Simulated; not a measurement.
Ideal-gas functions of H$_{5}$Si$_{2}$Te (`[SiH2][Te][SiH3]`) radical at 600 K and 1 bar, from a frequency run at PBE0-D4/def2-TZVP.

Molar mass 188.81 g/mol, point group C1 (symmetry number 1), electronic degeneracy 2, moments of inertia 135.045, 209.863, 336.804 u Å². Harmonic wavenumbers (cm⁻¹, unscaled): 30, 87, 112, 338, 345, 526, 552, 582, 610, 873, 898, 928, 944, 2167, 2207, 2227, 2241, 2247.

Use S(trans) = R[1.5 ln M + 2.5 ln T − 1.1517]; rotational temperatures θ = 24.2544 K / I; S(rot) = R[ln(√π/σ · √(T³/θAθBθC)) + 1.5]; for each mode x = 1.438777 ν̃/T, S = R[x/(eˣ − 1) − ln(1 − e⁻ˣ)] and H = RT x/(eˣ − 1); 1 cm⁻¹ = 0.0119627 kJ/mol; R = 8.31446 J/(mol·K).

Question: By hand: the entropy, in J/(mol·K).

Answer: Translation 188.8. Rotation: θ = 0.1796, 0.1156, 0.072 K, giving 124.1. Vibration, mode by mode: 30.20, 21.36, 19.27, 10.29, 10.12, 6.91, 6.56, 6.19, 5.86, 3.54, 3.38, 3.19, 3.10, 0.29, 0.26, 0.25, 0.25, 0.24, in all 131.3. Electronic 5.8. Sum 450.0 J/(mol·K).

Question: By hand: H − E and G − E in kJ/mol, counted from the electronic energy.

Answer: Zero-point energy ½ × 17914 × 0.0119627 = 107.1; thermal vibration 35.7; translation, rotation and pV give 4 RT = 20.0. H − E = 162.8 kJ/mol, and G − E = 162.8 − 600 × 450.0/1000 = -107.2 kJ/mol.

Vibration gives 29 % of the entropy, 70.8 J/(mol·K) of it from the modes under 150 cm⁻¹: soft modes count most, and the harmonic formula is weakest for them. The sum counts one conformer and one mirror image; others add a mixing term.

Wall times of runs on this molecule (8 atoms): PBE0-D4/def2-TZVP relaxation, 25 s; PBE0-D4/def2-TZVP vibrational analysis, 1.9 min. They ran on 4 threads of Arm Neoverse V1. The hosts were shared, and the program was a development build.
